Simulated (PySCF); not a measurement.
Species: C6H7O3P.
SMILES with atom numbers: `[CH3:1][O:2][C:3](=[O:4])[c:5]1[o:6][cH:7][c:8]([CH3:9])[p:10]1` (hydrogens: H11, H12, H13 on C1; H14 on C7; H15, H16, H17 on C9)

The same species was optimised twice, with GFN2-xTB and with PBE0-D3(BJ)/def2-SVP (PySCF), and the same property calculations (PySCF, gas phase) were run on both structures.

| coordinate | GFN2-xTB | PBE0-D3(BJ)/def2-SVP | change |
| --- | --- | --- | --- |
| C3–C5 (Å) | 1.457 | 1.473 | +0.016 |
| O2–C3 (Å) | 1.350 | 1.339 | -0.011 |
| C8–P10 (Å) | 1.779 | 1.786 | +0.007 |
| C5–P10 (Å) | 1.726 | 1.719 | -0.007 |
| O6–C7 (Å) | 1.328 | 1.335 | +0.007 |
| C1–O2 (Å) | 1.419 | 1.415 | -0.004 |
| C8–C9 (Å) | 1.492 | 1.496 | +0.004 |
| C5–O6 (Å) | 1.344 | 1.342 | -0.002 |
| C7–C8 (Å) | 1.363 | 1.364 | +0.001 |
| C3=O4 (Å) | 1.204 | 1.203 | -0.001 |
| C3–C5–P10 (°) | 124.0 | 130.3 | +6.3 |
| C3–C5–O6 (°) | 120.1 | 114.6 | -5.5 |
| O2–C3–C5 (°) | 108.2 | 110.4 | +2.2 |
| O4–C3–C5 (°) | 127.3 | 125.2 | -2.1 |
| C1–O2–C3 (°) | 116.7 | 115.8 | -0.9 |
| C5–O6–C7 (°) | 110.7 | 111.6 | +0.9 |
| C5–P10–C8 (°) | 86.9 | 87.8 | +0.9 |
| O6–C5–P10 (°) | 115.9 | 115.1 | -0.8 |
| C1–O2–C3–O4 (°) | 1 | 0 | -1 |
| O2–C3–C5–O6 (°) | 180 | 179 | -1 |

Rotational constants: A = 2968, B = 707.8, C = 575.6 MHz (GFN2-xTB) against A = 3104, B = 681.0, C = 562.5 MHz (PBE0-D3(BJ)/def2-SVP).

On the GFN2-xTB structure: HOMO (eV) -7.17 [PBE0/pcSseg-1]; LUMO (eV) -2.00 [PBE0/pcSseg-1]; dipole (D) 2.44 [PBE0/pcSseg-1]; GIAO shielding of C1 (ppm) 135.0 [PBE0/pcSseg-1]; GIAO shielding of O2 (ppm) 162.0 [PBE0/pcSseg-1]; GIAO shielding of C3 (ppm) 21.7 [PBE0/pcSseg-1]; GIAO shielding of O4 (ppm) -66.7 [PBE0/pcSseg-1]; GIAO shielding of C5 (ppm) -4.9 [PBE0/pcSseg-1]; GIAO shielding of O6 (ppm) -19.2 [PBE0/pcSseg-1]; GIAO shielding of C7 (ppm) 31.2 [PBE0/pcSseg-1]; GIAO shielding of C8 (ppm) 34.1 [PBE0/pcSseg-1].

Problem. What do these properties become on the PBE0-D3(BJ)/def2-SVP structure?

Solution. 
```tsv
property	level	on GFN2-xTB	on PBE0-D3(BJ)/def2-SVP	change
HOMO (eV)	PBE0/pcSseg-1	-7.17	-7.20	-0.03
LUMO (eV)	PBE0/pcSseg-1	-2.00	-1.94	+0.06
dipole (D)	PBE0/pcSseg-1	2.44	2.15	-0.29
energy, GFN2-xTB geometry as zero (kcal/mol)	PBE0/pcSseg-1	0.0	-2.2	-2.2
GIAO shielding of C1 (ppm)	PBE0/pcSseg-1	135.0	132.6	-2.4
GIAO shielding of O2 (ppm)	PBE0/pcSseg-1	162.0	160.3	-1.7
GIAO shielding of C3 (ppm)	PBE0/pcSseg-1	21.7	20.8	-0.9
GIAO shielding of O4 (ppm)	PBE0/pcSseg-1	-66.7	-75.8	-9.1
GIAO shielding of C5 (ppm)	PBE0/pcSseg-1	-4.9	-3.4	+1.5
GIAO shielding of O6 (ppm)	PBE0/pcSseg-1	-19.2	-28.5	-9.3
GIAO shielding of C7 (ppm)	PBE0/pcSseg-1	31.2	30.7	-0.5
GIAO shielding of C8 (ppm)	PBE0/pcSseg-1	34.1	35.1	+1.0
```

The heavy atoms differ by 0.106 Å rms after alignment. Among the bonds compared C3–C5 changes most (+0.016 Å). Changes are differences of the printed values. Neither structure is proved a minimum here.

Conformer computed: `[CH3:1][O:2][C:3](=[O:4])[c:5]1[o:6][cH:7][c:8]([CH3:9])[p:10]1`: C1–O2–C3–O4 0°, O2–C3–C5–O6 179°.

Wall time of the runs with 17 atoms in the input: PBE0/pcSseg-1 NMR shielding (2 runs), 42 to 80 s each; PBE0-D3(BJ)/def2-SVP geometry optimisation, 3.1 min. They ran on one thread of AMD EPYC or Arm Neoverse V2. The times give a sense of scale, and aren't a controlled comparison. The hosts were shared, so the times are rough.
